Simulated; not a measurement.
Program: an electronic-structure code. Geometries: PBE0-D4/def2-TZVP. ΔE: electronic, gas phase. CCSD(T)/CBS is the MP2 limit (def2-TZVPP, def2-QZVPP) plus CCSD(T) − MP2 in def2-TZVPP, frozen cores. This one scheme is used for every species. Functionals use def2-TZVPP. B3LYP here is the variant with VWN-RPA as its local correlation; programs differ in this. HSE06 is defined as in plane-wave codes. Elements past krypton have def2 core potentials. For Y outer-core shells are correlated without core-valence functions, which leaves a few kJ/mol of doubt a bond. One conformer a species, not always the lowest.

`[CH3][Y]([F])[F]` + NH₃ → `[CH3][Y]([NH2])[F]` + H–F  (ligand exchange at a Y–F bond)

```tsv
level	ΔE (kJ/mol)	difference from CCSD(T)/CBS
LDA (SPW92)	130.8	2.7
PBE-D4	134.5	6.4
revPBE-D4	134.2	6.1
BLYP-D4	139.1	11.0
r2SCAN-D4	138.0	9.9
B97M-V	142.3	14.2
r2SCANh-D4	136.2	8.1
r2SCAN0-D4	133.9	5.8
HSE06-D4	130.8	2.7
BHLYP-D4	135.3	7.2
ωB97X-V	137.9	9.8
ωB97M-V	134.1	6.0
B2PLYP	134.4	6.3
PBE-QIDH	128.3	0.2
PBE	136.1	8.0
revPBE	136.8	8.7
BLYP	141.9	13.8
r2SCAN	138.6	10.5
PBE0	132.7	4.6
B3LYP	138.8	10.7
r2SCANh	136.8	8.7
r2SCAN0	134.5	6.4
HSE06	132.2	4.1
BHLYP	137.7	9.6
CAM-B3LYP	140.9	12.8
LC-ωPBE	141.3	13.2
RPA@PBE/def2-TZVPP	121.0	-7.1
HF/def2-SVP	147.9	19.8
MP2/def2-SVP	142.6	14.5
CCSD/def2-SVP	143.8	15.7
CCSD(T)/def2-SVP	143.1	15.0
HF/def2-TZVPP	136.1	8.0
MP2/def2-TZVPP	121.8	-6.3
CCSD/def2-TZVPP	123.9	-4.2
CCSD(T)/def2-TZVPP	123.0	-5.1
MP2/def2-QZVPP	126.0	-2.1
SCS-MP2/def2-QZVPP	128.8	0.7
HF/CBS(def2)	140.2	12.1
MP2/CBS(def2)	127.0	-1.1
CCSD/CBS(def2)	129.1	1.0
CCSD(T)/CBS	128.1	0
```

Largest T1 diagnostic among the species: 0.015.

Leaving LDA and LC-ωPBE aside and taking each functional with its dispersion term where it has one, the values spread over 14.0 kJ/mol, from PBE-QIDH to B97M-V. LDA lies −5.3 kJ/mol from PBE without D4. From r2SCAN to r2SCAN0 (25 % exact exchange), in def2-TZVPP and without D4, ΔE moves by −4.1 kJ/mol. At CCSD(T), def2-SVP lies +15.0 kJ/mol from the extrapolated value and def2-TZVPP −5.1 kJ/mol.

CCSD(T)/CBS has its own doubt, a few kJ/mol and more with outer-core shells, so smaller differences from it don't rank the levels.

Wall times of runs on species here (2 to 9 atoms): BLYP-D4/def2-TZVPP single point (4 runs), 0.15 to 1.9 s each; PBE-D4/def2-TZVPP single point (4 runs), 0.2 to 2 s each; r2SCANh-D4/def2-TZVPP single point (4 runs), 0.45 to 3.8 s each; B97M-V/def2-TZVPP single point (4 runs), 0.45 to 8 s each; PBE0-D4/def2-TZVP relaxation (4 runs), 0.76 to 45 s each; PBE0-D4/def2-TZVP vibrational analysis (4 runs), 1.2 to 75 s each. They ran on 2 to 4 threads of AMD EPYC 7R13 or Arm Neoverse V1 (where recorded). Some hosts were shared, and the program was a development build.
